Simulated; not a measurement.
`C[Si](O)(O)S`. Total charge 0; spin multiplicity 1.

```xyz
11

C     0.5967   -0.2834   -1.2807
Si    0.0083    0.0279    0.4435
O     0.9964    0.9974    1.3263
O    -0.0345   -1.4321    1.1742
S    -1.8918    1.0290    0.4761
H     1.5729   -0.7742   -1.2534
H     0.6908    0.6507   -1.8377
H    -0.0956   -0.9350   -1.8183
H     0.9629    1.9405    1.1613
H    -0.3673   -1.4620    2.0729
H    -2.4387    0.2411   -0.4643
```

**Question.** What are the harmonic wavenumbers in cm⁻¹ at PBE0-D4/def2-TZVP (finite differences of forces, unscaled)? (Estimate.)

**Answer.** Computed: 137, 154, 182, 209, 247, 252, 264, 307, 353, 489, 684, 738, 774, 788, 816, 852, 921, 976, 1283, 1444, 1446, 2715, 3055, 3141, 3147, 3917, 3928.

**Question.** Is this a minimum?

**Answer.** Yes, all 27 modes are real.

**Question.** Give the ideal-gas thermochemistry at 298.15 K and 1 bar (rigid rotor, harmonic oscillator; point group C1, symmetry number 1).

**Answer.** Zero-point energy 198.7 kJ/mol; H(298) − E = 223.1 kJ/mol; entropy 364.5 J/(mol·K), of which translation 167.5, rotation 114.0, vibration 83.0; G(298) − E = 114.4 kJ/mol.

**Question.** And at 400, 500, 600, 800 and 1000 K?

**Answer.** 
| T (K) | H − E (kJ/mol) | S (J/mol/K) | G − E (kJ/mol) |
| --- | --- | --- | --- |
| 400 | 237.2 | 405.1 | 75.2 |
| 500 | 252.8 | 439.9 | 32.9 |
| 600 | 269.7 | 470.6 | -12.6 |
| 800 | 306.3 | 523.1 | -112.2 |
| 1000 | 345.7 | 567.0 | -221.3 |

**Question.** Rotational constants (cm⁻¹)?

**Answer.** 0.1218, 0.07726, 0.07347.

Wall times of runs on this molecule (11 atoms): PBE0-D4/def2-TZVP relaxation, 29 s; PBE0-D4/def2-TZVP vibrational analysis, 1.9 min. They ran on 4 threads of Intel Xeon Platinum 8488C. The hosts were shared with other jobs. The program was a development build.
